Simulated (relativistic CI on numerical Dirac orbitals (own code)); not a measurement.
Md³⁺: 6p photoemission

Computed with this model: Dirac-Coulomb-Breit CI, orbitals from a KLI potential per configuration, model QED (radiative potential, 1s self-energy scaled to tabulated hydrogen-like ionisation energies), valence Slater integrals scaled by 0.8, multiplet model of photoemission in the sudden approximation; configurations [Rn] 5f12 → [Xe] 4f14 5d10 5f12 6s2 6p5; 300 K; Lorentzian 0.8 eV and Gaussian 0.5 eV FWHM. Energies are those of the free ion, without screening or charge transfer. The energies are binding energies and can lie tens of eV above those of solids. S is read from ⟨S²⟩ = S(S + 1).

Computed curve for free ion, scaled to 100 at the maximum (points under 2 are left out and the grid is thinned):

Energy (eV), Intensity and a bar:
```
     51.5        2.1 
     51.8        2.5 
     52.2        3.3 
     52.5        4.2 #
     52.9        6.0 #
     53.2        8.4 ##
     53.5       12.6 ###
     53.9       25.3 #######
     54.2       47.2 ##############
     54.6       90.5 ############################
     54.9       98.4 ##############################
     55.3       64.3 ###################
     55.6       37.8 ###########
     55.9       24.6 #######
     56.3       22.8 ######
     56.6       26.0 #######
     57.0       21.4 ######
     57.3       14.9 ####
     57.6       11.2 ###
     58.0        8.4 ##
     58.3        6.1 #
     58.7        4.1 #
     59.0        3.2 
     59.3        2.4 
     70.7        2.2 
     71.0        2.9 
     71.4        4.4 #
     71.7        6.4 #
     72.0       10.5 ###
     72.4       23.1 #######
     72.7       38.0 ###########
     73.1       48.6 ##############
     73.4       49.2 ###############
     73.8       34.4 ##########
     74.1       19.3 #####
     74.4       10.7 ###
     74.8        5.7 #
     75.1        4.0 #
     75.5        2.7 
     75.8        2.1
```

The ground state has S = 0.98, and the centroid lies at 61.21 eV.
